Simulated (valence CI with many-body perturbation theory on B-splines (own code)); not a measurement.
# A CI+MBPT run for Fr LXXXII

Calculated by valence CI with perturbative core correlation (CI+MBPT): four valence electrons over a frozen Dirac-Fock core [He], radial functions for each j: 11 s, 11 p, 9 d, 7 f, 5 g, 2 h, 1 i, with the one-electron correlation potential Σ1 (screened to all orders), the two-electron term Σ2, the three-electron term Σ3, Breit, model QED; selected single and double excitations, second order for the rest (own B-spline code, finite nucleus).

Command, and the settings that its task file holds:

```sh
python run_cv.py task.json out
```

```
atom Fr  Z=87  mass_number=223  rms_radius_fm=5.6951
core [He]
valence 2s2 2p2
avg = 1
basis = L
breit = 1
cap = 40000
capref = 1200
cscale = 1
de = 0.0
dress = 0
eps = 2e-08
h = 0.27
hh = 1
l2 = 3
lcore = 6
maxit = 60
n2 = 5
natural = 1
nlev = 60
nno = [7, 7, 6, 5, 4, 2, 1]
nroot = 26
nsp = [4, 4, 3, 2, 1, 0, 0]
pt2 = 1
qed = 1
rpa = 1
s1 = 1
s2 = 1
s3 = 1
screen = 1
tol = 2e-05
```

It took 3.3 min on 1 thread of Arm Neoverse V2 (shared host).

Log. The first blocks belong to the next ion, which gives the ionisation energy. Fields: 2J, parity (1 odd), roots, reference size, generating configurations, candidates as configurations/state functions, variational space P, stored matrix elements, Davidson steps; e2 is the range of second-order energies in hartree. The first line gives the box (bohr), its intervals, the orbitals and the steps of their self-consistent field. Window is the range of levels sought, series limit the energy at which the first omitted orbital would enter, core excitation an estimate of the first excitation out of the core, left out the lowest levels not solved, and shifts from estimates the range by which levels moved from their first estimate, all in cm⁻¹.

```
rmax 1.0 intervals 53 orbitals 81 references ['2s2 2p2', '2s 2p3', '2p4'] scf 2 t 0.4
2J=1 par=1 roots 2 ref 40 generators 2 cand 2895/4152 P 1798/2730 nnz 1.5e+06 it 5
2J=1 par=1 roots 2 ref 40 generators 2 cand 1129/1462 P 2040/3122 nnz 2e+06 it 4
   second order: generators 2 cand 887/1070 e2 -0.00000 -0.00000
reference levels 672, estimated 467, window 155676845 1/cm; series limit 187739365, core excitation 681518716
2J=0 par=0 roots 12 ref 38 generators 11 cand 18461/31050 P 5373/8000 nnz 3.6e+06 it 5
2J=0 par=0 roots 12 ref 38 generators 17 cand 18563/30759 P 13210/21749 nnz 2.2e+07 it 6
   second order: generators 20 cand 12913/21278 e2 -0.00003 -0.00000
2J=2 par=0 roots 19 ref 82 generators 13 cand 25051/92265 P 2714/7998 nnz 5.1e+06 it 5
2J=2 par=0 roots 19 ref 82 generators 18 cand 23660/87988 P 11354/40000 nnz 7.7e+07 it 8
   second order: generators 22 cand 19383/69470 e2 -0.00056 -0.00011
2J=4 par=0 roots 20 ref 91 generators 14 cand 27938/131837 P 2516/7998 nnz 5.6e+06 it 5
2J=4 par=0 roots 20 ref 91 generators 19 cand 29352/142703 P 9747/39998 nnz 8.2e+07 it 7
   second order: generators 23 cand 24727/125307 e2 -0.00156 -0.00036
2J=4 par=1 roots 19 ref 99 generators 14 cand 27929/131661 P 2399/7995 nnz 5.7e+06 it 6
2J=4 par=1 roots 19 ref 99 generators 18 cand 26721/127402 P 9530/39993 nnz 8.2e+07 it 9
   second order: generators 22 cand 19590/95404 e2 -0.00128 -0.00027
2J=2 par=1 roots 20 ref 88 generators 15 cand 25161/92437 P 2850/8000 nnz 5.1e+06 it 6
2J=2 par=1 roots 20 ref 88 generators 20 cand 25700/93153 P 11824/40000 nnz 7.7e+07 it 7
   second order: generators 25 cand 20958/74291 e2 -0.00056 -0.00008
2J=6 par=1 roots 9 ref 76 generators 8 cand 24474/130271 P 2554/7999 nnz 5.6e+06 it 5
2J=6 par=1 roots 9 ref 76 generators 12 cand 25936/143480 P 9139/39988 nnz 9.1e+07 it 7
   second order: generators 17 cand 24584/138612 e2 -0.00050 -0.00020
2J=0 par=1 roots 8 ref 34 generators 7 cand 14814/23676 P 5200/8000 nnz 3.7e+06 it 5
2J=0 par=1 roots 8 ref 34 generators 12 cand 15117/23500 P 10828/17567 nnz 1.6e+07 it 6
   second order: generators 14 cand 9489/13933 e2 -0.00002 -0.00000
2J=6 par=0 roots 10 ref 61 generators 6 cand 23066/125323 P 2325/7998 nnz 5.9e+06 it 8
2J=6 par=0 roots 10 ref 61 generators 11 cand 28764/161681 P 8233/39997 nnz 9.9e+07 it 8
   second order: generators 13 cand 25392/139869 e2 -0.00055 -0.00023
2J=8 par=1 roots 3 ref 44 generators 3 cand 14317/79553 P 2330/7991 nnz 6e+06 it 5
2J=8 par=1 roots 3 ref 44 generators 5 cand 17073/99200 P 6872/31839 nnz 8e+07 it 7
   second order: generators 7 cand 12531/75352 e2 -0.00006 -0.00005
2J=8 par=0 roots 5 ref 28 generators 3 cand 16398/99337 P 2340/7989 nnz 5.7e+06 it 5
2J=8 par=0 roots 5 ref 28 generators 6 cand 17805/117803 P 7642/40000 nnz 1.2e+08 it 5
   second order: generators 6 cand 12503/85792 e2 -0.00009 -0.00003
2J=10 par=0 roots 2 ref 8 generators 2 cand 8569/47695 P 2344/7996 nnz 8e+06 it 4
2J=10 par=0 roots 2 ref 8 generators 2 cand 7361/42205 P 4616/21170 nnz 5.4e+07 it 5
   second order: generators 3 cand 8661/57436 e2 -0.00005 -0.00003
left out: unestimated 176672347, estimated 163571136, shifts from estimates -94 to 144
operators 0.2
```

The Davidson iterations converged.

No measured spectrum was set against this ion. As an estimate, large intervals hold to a few tenths of a per cent, small ones and those within an open d or f shell to about a per cent. Among the levels kept, up to 280 cm⁻¹ of a level comes from second order outside the variational space, and about a tenth of that is noise between levels of different J, which matters for small intervals.

| Quantity | Value |
| --- | --- |
| Valence energy | -4101.317 hartree |
| Ionisation energy | 27066 eV (NIST: 27060 ± 160 eV (theoretical)) |
| Reference configurations for the orbitals | 2s2 2p2, 2s 2p3, 2p4 |
| Radial orbitals | 81 |
| Box radius | 1.028 bohr |
| Largest variational space | 40000 |
| Lowest levels | (2s^2 2p1/2^2) J=0 0.00, (2s^2 2p1/2 2p3/2) J=1 223.06, (2s^2 2p1/2 2p3/2) J=2 224.34, (2s 2p1/2^2 2p3/2) J=2 252.40, (2s 2p1/2^2 2p3/2) J=1 260.49, (2s^2 2p3/2^2) J=2 450.32, (2s^2 2p3/2^2) J=0 456.22, (2s 2p1/2 2p3/2^2) J=2 [a] 473.03, (2s 2p1/2 2p3/2^2) J=3 476.45, (2s 2p1/2 2p3/2^2) J=0 482.84, (2s 2p1/2 2p3/2^2) J=1 [a] 484.89, (2s 2p1/2 2p3/2^2) J=2 [b] 485.36, (2s 2p1/2 2p3/2^2) J=1 [b] 485.82, (2p1/2^2 2p3/2^2) J=2 516.38 Ry |

Levels are named by their leading jj configuration (3d3/2^4 stands for four electrons in 3d with j = 3/2), which in mixed levels can hold well under half, so a name can repeat and another be missing. Letters in brackets count levels of one name in rising energy.
